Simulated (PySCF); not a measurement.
Peak assignment

Bonds (- single, = double, # triple, : aromatic): C1-N2, N2-C3, C3=O4, C3-C5, C5-C6, C6=C7, C7-Si8, Si8-O9, O9-Si10. C1 carries H11, H12, H13; N2 carries H14; C5 carries H15, H16; C6 carries H17; C7 carries H18; Si8 carries H19, H20; Si10 carries H21, H22, H23. Stereochemistry as in CNC(=O)C/C=C/[SiH2]O[SiH3].

- coordinates at the GFN2-xTB level
- PBE0/pcSseg-1 with gauge-including orbitals
- program: PySCF 2.14
- no solvent, non-relativistic, fast rotation and ring inversion assumed for equivalent nuclei, one conformer

Referencing at the same level of theory: TMS for 13C, 1H.

Problem. Assign these signals to the numbered atoms. 13C{1H} NMR (computed): δ 167.9 (C), 154.6 (CH), 138.9 (CH), 49.3 (CH2), 26.4 (CH3).

Solution. 
167.9 → C3, amide carbonyl carbon: it is a carbonyl in resonance with an O or N lone pair, the region of acids, esters and amides
154.6 → C6, alkene CH: an sp2 carbon of a C=C bond
138.9 → C7, alkene CH
49.3 → C5, sp3 CH2 α to a carbonyl: α to the electron-withdrawing carbonyl group
26.4 → C1, methyl carbon bonded to N: the inductive effect lowers its shielding

Problem. Assign these signals to the numbered atoms. 1H NMR (400 MHz, computed): δ 6.58 (m, 1H), 5.94 (m, 1H), 5.32 (d, 2H), 5.23 (s, 3H), 5.16 (br, 1H), 3.18 (d, 2H), 3.10 (d, 3H).

Solution. 
| δ (ppm) | atoms | environment | reason |
| --- | --- | --- | --- |
| 6.58 | H17 | hydrogen on an alkene CH | attached to an sp2 carbon and in the plane of the double bond |
| 5.94 | H18 | hydrogen on an alkene CH | – |
| 5.32 | H19/H20 | hydrogen on a silicon bonded to C, O | – |
| 5.23 | H21/H22/H23 | hydrogen on a silicon bonded to O | – |
| 5.16 | H14 | hydrogen on an amide-type nitrogen | labile proton, position sensitive to the medium |
| 3.18 | H15/H16 | hydrogen on an sp3 CH2 α to a carbonyl | α to C=O |
| 3.10 | H11/H12/H13 | hydrogen on a methyl carbon bonded to N | its carbon carries N, hence the downfield position |

H19/H20 and H21/H22/H23; H21/H22/H23 and H14; H15/H16 and H11/H12/H13 lie closer than the usual error of such a calculation, so a measured spectrum could show them in the other order.

Exchangeable OH/NH protons stand at their gas-phase positions; hydrogen bonding in a real sample shifts them, mostly to higher δ. Amide-type NH protons are broadened by 14N but still split neighbouring CH signals. Shifts are as computed. Against solution values, carbons near 30 ppm lie about +3 ppm off and those near 130 ppm about +5 ppm. Of 1309 compounds with measured shifts, 239 miss one by over three times the rms of a fit or turn the order of signals round; such compounds aren't used in these exercises. The C=O carbon of an acid or of an amide with N–H lies up to 10 ppm further downfield in solution, through hydrogen bonding that the calculation lacks. Multiplicities follow the n + 1 count of equivalent neighbours, as no J values were calculated; m marks all less simple cases, F and P coupling included.

Timing: the PBE0/pcSseg-1 NMR shielding run behind this (23 atoms in its input) took 2 min on one thread of Arm Neoverse N1, with a peak memory of 1.1 GiB. The host was shared with other jobs, which can slow a run.
